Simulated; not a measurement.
Reactions of `CC(C)CC(C)O`.

Isolated molecules relaxed with PBE0-D4/def2-TZVP; ΔE leaves out vibrations. CCSD(T)/CBS adds triple-zeta CCSD(T) − MP2 to the extrapolated MP2 energy (def2 sets, frozen cores). This one scheme is used for every species. Functionals use def2-TZVPP. Triplets are unrestricted, without spin–orbit coupling. For V outer-core shells are correlated without core-valence functions, which leaves a few kJ/mol of doubt a bond. Scalar relativity is left out up to krypton. Each species was taken in one conformer, which may not be the lowest.

```csv
reaction,PBE-D4 (kcal/mol),B2PLYP (kcal/mol),r2SCAN-D4 (kcal/mol),ωB97M-V (kcal/mol)
`CC(C)CC(C)O` → `[CH2]` (triplet) + `CCCC(C)O`,106.4,102.4,99.9,106.2
`CC(C)CC(C)O` → `[CH2]` (triplet) + `CC(C)CCO`,108.6,105.0,102.4,108.5
`CC(C)CC(C)O` + H₂ → `CCCC(C)C` + H₂O,-19.6,-21.1,-19.3,-20.0
`CC(C)CC(C)O` + `CC(C)C` → `CC(C)CC(C)(C)C` + `CCO`,5.4,6.5,5.9,5.2
`CC(C)CC(C)O` + `[O]=[V]([OH])([OH])[F]` → `C[O][V](=[O])([OH])[F]` + `CCCC(C)O`,9.5,8.4,9.8,11.3
`CC(C)CC(C)O` + H₂ → `CCCC(C)O` + CH₄,-14.9,-17.0,-15.2,-15.0
`CC(C)CC(C)O` + `BN[SiH2][SiH3]` → `BN(C)[SiH2][SiH3]` + `CCCC(C)O`,7.2,8.2,8.3,8.3
`CC(C)CC(C)O` → `[CH2]` (triplet) + `CC(C)C(C)O`,105.7,102.0,98.9,105.0
`CC(C)CC(C)O` + `CNBN` → `CN(C)BN` + `CCCC(C)O`,6.2,6.5,6.9,7.3
`CC(C)CC(C)O` + `O[SiH2]OC=S` → `CC(=S)O[SiH2]O` + `CCCC(C)O`,-4.3,-3.7,-4.6,-4.0
```

Q: Give the CCSD(T)/CBS values in the same order. (An estimate is asked.)

A: the program gave: 105.8, 108.2, -21.3, 5.0, 10.9, -14.4, 8.5, 104.7, 7.3, -3.5 kcal/mol.

Largest T1 diagnostic: 0.032, for `[O]=[V]([OH])([OH])[F]`, so its coupled-cluster energy is less sure.

Wall times of runs on species here (2 to 26 atoms): PBE-D4/def2-TZVPP single point (20 runs), 0.1 to 10 s each on 2 to 6 threads, plus one NVIDIA H100 GPU for 8 of the runs; PBE0-D4/def2-TZVP vibrational analysis (13 runs), 0.15 s to 4.5 min each on 2 to 4 threads, plus one NVIDIA H100 GPU for one of the runs. They ran on various AMD EPYC, Arm Neoverse and Intel Xeon processors (where recorded). Some hosts and some GPUs were shared, so the times are rough. The program was a development build.
